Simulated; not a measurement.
Reactions of GeH6SSi, SMILES `[SiH3][GeH2][SH]`.

Gas-phase electronic energies from the program, PBE0-D4/def2-TZVP geometries. CBS: MP2 limit from def2 TZ/QZ plus the TZ coupled-cluster correction, frozen cores. This one scheme is used for every species. DFT in def2-TZVPP. Elements past krypton have def2 core potentials. For Ga, Ge, Sn outer-core shells are correlated without core-valence functions, which leaves a few kJ/mol of doubt a bond. Scalar relativity is left out up to krypton. One conformer a species, not always the lowest. Close contacts that the SMILES don't draw, and that count in the energies: Cl···B 2.30 Å in `CBC(C)Cl`.

| reaction | B2PLYP (kJ/mol) | r2SCAN-D4 (kJ/mol) | MP2/CBS(def2) (kJ/mol) |
| --- | --- | --- | --- |
| `[SiH3][GeH2][SH]` + `[CH3][Ge]1([NH2])[BH][O]1` → `C[SiH2][GeH2][SH]` + `[NH2][GeH]1[BH][O]1` | -5 | -8 | -3 |
| `[SiH3][GeH2][SH]` + `FC(F)[SiH3]` → `F[CH](F)[GeH2][SiH3]` + `[SiH3]S` | -6 | -9 | -8 |
| `[SiH3][GeH2][SH]` + `CBC(C)Cl` → `CBC([SiH3])Cl` + `[CH3][GeH2][SH]` | -12 | -6 | -17 |
| `[SiH3][GeH2][SH]` + `[OH][Ga]([Cl])[Cl]` → `[SiH3][O][Ga]([Cl])[Cl]` + `[SH][GeH3]` | -83 | -73 | -82 |
| `[SiH3][GeH2][SH]` + `O[Si](O)(F)Cl` → `O[Si](F)(Cl)O[SiH3]` + `[SH][GeH3]` | -88 | -79 | -88 |
| `[SiH3][GeH2][SH]` + H₂O → `[OH][GeH2][SH]` + SiH₄ | -26 | -18 | -16 |
| `[SiH3][GeH2][SH]` + `N=[CH][AlH][OH]` → `N=[CH][GeH2][SH]` + `[OH][AlH][SiH3]` | 21 | 21 | 24 |
| `[SiH3][GeH2][SH]` + `C=C(N)S` → `C=C(N)S[SiH3]` + `[SH][GeH3]` | -42 | -42 | -49 |
| `[SiH3][GeH2][SH]` + `[NH2][SnH2][Cl]` → `N[SiH2][GeH2][SH]` + `[Cl][SnH3]` | -34 | -35 | -31 |
| `[SiH3][GeH2][SH]` + `C=C(N)CN` → `N[CH2][GeH2][SiH3]` + `C=C(N)S` | 97 | 96 | 94 |

Q: Give the CCSD(T)/CBS values in the same order. (Best estimate.)

A: Computed: -4, -8, -12, -78, -84, -13, 21, -43, -31, 95 kJ/mol.

Largest T1 diagnostic: 0.016, for `[NH2][GeH]1[BH][O]1`.

Wall times of runs on species here (3 to 13 atoms): PBE0-D4/def2-TZVPP single point (28 runs), 0.2 to 6 s each on 2 to 4 threads, plus one NVIDIA H100 GPU for one of the runs; PBE0-D4/def2-TZVP vibrational analysis (18 runs), 0.8 s to 2.8 min each on 2 to 4 threads. They ran on various AMD EPYC, Arm Neoverse and Intel Xeon processors (where recorded). Some hosts and some GPUs were shared, and the program was a development build.
